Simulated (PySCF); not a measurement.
Isomers of C5H10SSi, mass 130.027 u with the commonest isotopes. Level of theory: PBE0/def2-SVPD in PySCF (dipole) on a GFN2-xTB geometry, gas phase. One conformer each, none proved a minimum here; rigid rotors.

Question: Order these by rotational constant B, largest first.
A. `[CH3:1][C:2]1=[CH:3][CH2:4][CH2:5][SiH2:6][S:7]1` with C2–C3–C4–C5 63°, C3–C4–C5–Si6 -64°, C4–C5–Si6–S7 17°, C5–Si6–S7–C2 29°
B. `[CH3:1][C:2](=[S:3])[C@@H:4]1[CH2:5][CH2:6][SiH2:7]1` with C1–C2–C4–C5 -162°, C2–C4–C5–C6 -126°, C4–C5–C6–Si7 10°, C5–C6–Si7–C4 -8°, C2–C4–Si7–C6 129°
C. `[CH2:1]=[C:2]1[CH2:3][C@@H:4]1[CH2:5][S:6][SiH3:7]` with C3–C4–C5–S6 -142°, C4–C5–S6–Si7 -63°
D. `[CH2:1]=[CH:2][SiH2:3]/[CH:4]=[CH:5]/[S:6][CH3:7]` with C1–C2–Si3–C4 51°, C2–Si3–C4–C5 12°, C4–C5–S6–C7 -1°
E. `[CH:1]#[C:2][Si:3]([CH3:4])([CH3:5])[S:6][CH3:7]` with C2–Si3–S6–C7 -55°
F. `[CH3:1][CH2:2][C:3](=[C:4]=[S:5])[SiH2:6][CH3:7]` with C1–C2–C3–C4 -4°, C2–C3–Si6–C7 179°

Answer: A (1675 MHz), E (1462 MHz), F (1418 MHz), B (1281 MHz), C (975.5 MHz), D (790.4 MHz).

Question: Order these by radius of gyration √(Σ m r²/M), largest first.
A. `[CH2:1]=[CH:2][SiH2:3]/[CH:4]=[CH:5]/[S:6][CH3:7]` with C1–C2–Si3–C4 51°, C2–Si3–C4–C5 12°, C4–C5–S6–C7 -1°
B. `[CH3:1][C:2](=[S:3])[C@@H:4]1[CH2:5][CH2:6][SiH2:7]1` with C1–C2–C4–C5 -162°, C2–C4–C5–C6 -126°, C4–C5–C6–Si7 10°, C5–C6–Si7–C4 -8°, C2–C4–Si7–C6 129°
C. `[CH3:1][C:2]1=[CH:3][CH2:4][CH2:5][SiH2:6][S:7]1` with C2–C3–C4–C5 63°, C3–C4–C5–Si6 -64°, C4–C5–Si6–S7 17°, C5–Si6–S7–C2 29°
D. `[CH2:1]=[C:2]1[CH2:3][C@@H:4]1[CH2:5][S:6][SiH3:7]` with C3–C4–C5–S6 -142°, C4–C5–S6–Si7 -63°
E. `[CH3:1][CH2:2][C:3](=[C:4]=[S:5])[SiH2:6][CH3:7]` with C1–C2–C3–C4 -4°, C2–C3–Si6–C7 179°
F. `[CH:1]#[C:2][Si:3]([CH3:4])([CH3:5])[S:6][CH3:7]` with C2–Si3–S6–C7 -55°

Answer: A (2.428 Å), E (2.215 Å), D (2.163 Å), F (2.026 Å), B (1.997 Å), C (1.899 Å).

Question: Order these by out-of-plane moment Σ m c² = (Ia + Ib − Ic)/2, largest first.
A. `[CH2:1]=[CH:2][SiH2:3]/[CH:4]=[CH:5]/[S:6][CH3:7]` with C1–C2–Si3–C4 51°, C2–Si3–C4–C5 12°, C4–C5–S6–C7 -1°
B. `[CH3:1][CH2:2][C:3]1=[CH:4][S:5][CH2:6][SiH2:7]1` with C1–C2–C3–C4 111°
C. `[CH3:1][C:2]1=[CH:3][CH2:4][CH2:5][SiH2:6][S:7]1` with C2–C3–C4–C5 63°, C3–C4–C5–Si6 -64°, C4–C5–Si6–S7 17°, C5–Si6–S7–C2 29°
D. `[CH3:1][CH2:2][C:3](=[C:4]=[S:5])[SiH2:6][CH3:7]` with C1–C2–C3–C4 -4°, C2–C3–Si6–C7 179°
E. `[CH:1]#[C:2][Si:3]([CH3:4])([CH3:5])[S:6][CH3:7]` with C2–Si3–S6–C7 -55°
F. `[CH3:1][C:2](=[S:3])[C@@H:4]1[CH2:5][CH2:6][SiH2:7]1` with C1–C2–C4–C5 -162°, C2–C4–C5–C6 -126°, C4–C5–C6–Si7 10°, C5–C6–Si7–C4 -8°, C2–C4–Si7–C6 129°
G. `[CH2:1]=[C:2]1[CH2:3][C@@H:4]1[CH2:5][S:6][SiH3:7]` with C3–C4–C5–S6 -142°, C4–C5–S6–Si7 -63°

Answer: E (96.68 u·Å²), G (73.68 u·Å²), F (56.35 u·Å²), C (29.47 u·Å²), B (22.19 u·Å²), A (15.55 u·Å²), D (7.64 u·Å²).

| SMILES | point group | Ia (u·Å²) | Ib (u·Å²) | Ic (u·Å²) | κ | μa (D) | μb (D) | μc (D) |
| --- | --- | --- | --- | --- | --- | --- | --- | --- |
| CCC(=C=S)[SiH2]C | near Cs | 288.85 | 356.51 | 630.09 | 0.30 | 0.67 | 1.49 | 0.02 |
| CC(=S)[C@@H]1CC[SiH2]1 | C1 | 180.35 | 394.64 | 462.29 | -0.78 | 2.43 | 2.16 | 1.27 |
| CC1=CCC[SiH2]S1 | C1 | 196.51 | 301.74 | 439.31 | -0.26 | 0.54 | 1.71 | 0.73 |
| C#C[Si](C)(C)SC | C1 | 284.58 | 345.69 | 436.91 | -0.01 | 0.91 | 0.62 | 1.19 |
| CCC1=CSC[SiH2]1 | C1 | 164.43 | 400.77 | 520.81 | -0.72 | 0.96 | 0.73 | 0.10 |
| C=C[SiH2]/C=C/SC | C1 | 142.85 | 639.36 | 751.11 | -0.92 | 0.53 | 0.49 | 0.39 |
| C=C1C[C@@H]1CS[SiH3] | C1 | 163.85 | 518.08 | 534.57 | -0.97 | 0.76 | 0.98 | 1.24 |

Cost: 7 timed runs behind this (TDDFT PBE0/def2-SVPD; inputs of 17 atoms) took 79 to 98 s of wall time each (median 90 s), on one thread of Arm Neoverse N1. The hosts were shared, so the times are rough.
